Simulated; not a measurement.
Program: an electronic-structure code.

Input:

```yaml
crystal:
  periodic: [false, false, false]
  atoms:
    - { symbol: "N", position_ang: [-0.126828, 1.291923, -0.144045] }
    - { symbol: Si, position_ang: [-0.052537, -0.304661, 0.0033] }
    - { symbol: F, position_ang: [1.10304, -1.342864, 0.501356] }
    - { symbol: Cl, position_ang: [-1.651462, -1.452974, -0.487901] }
    - { symbol: H, position_ang: [0.727797, 1.808586, 0.12729] }
basis:
  gaussian: { orbitals: cc-pVDZ }
hamiltonian:
  xc: lda
neb:
  order_check: false
  images: 9
  f_tol: 0.5
  max_iterations: 8
  initial_path: idpp
  final_atoms:
    - { symbol: "N", position_ang: [0.61009877, 1.19233379, 0.13063384] }
    - { symbol: Si, position_ang: [0.07521821, -0.32110854, 0.0515044] }
    - { symbol: F, position_ang: [1.05836514, -1.52902075, 0.49877545] }
    - { symbol: Cl, position_ang: [-1.6652165, -1.2456988, -0.50861635] }
    - { symbol: H, position_ang: [-0.07845562, 1.90350431, -0.17229735] }
  optimiser: cg
```

Run as:

```bash
$ dft run input.yaml --threads 1 --pin off --max-ram 2048MiB --backend cpu --events-out ev --progress --plain --runs-dir out
```

**Question.** What happens when this is run?

**Answer.** The input was rejected before any iteration.

```
Error: YAML parse error: error: line 25 column 14: unknown variant `cg`, expected one of quadratic_models, fire, lbfgs
  --> <input>:25:14
   |
23 |     - { symbol: Cl, position_ang: [-1.6652165, -1.2456988, -0.50861635] }
24 |     - { symbol: H, position_ang: [-0.07845562, 1.90350431, -0.17229735] }
25 |   optimiser: cg
   |              ^ unknown variant `cg`, expected one of quadratic_models, fire, lbfgs
```

Run time: the LDA/cc-pVDZ path search behind this (5 atoms in its input) lasted 0.02 s of wall time on one thread of Intel Xeon 6975P-C (Granite Rapids). The host was shared with other jobs. The program was a development build.
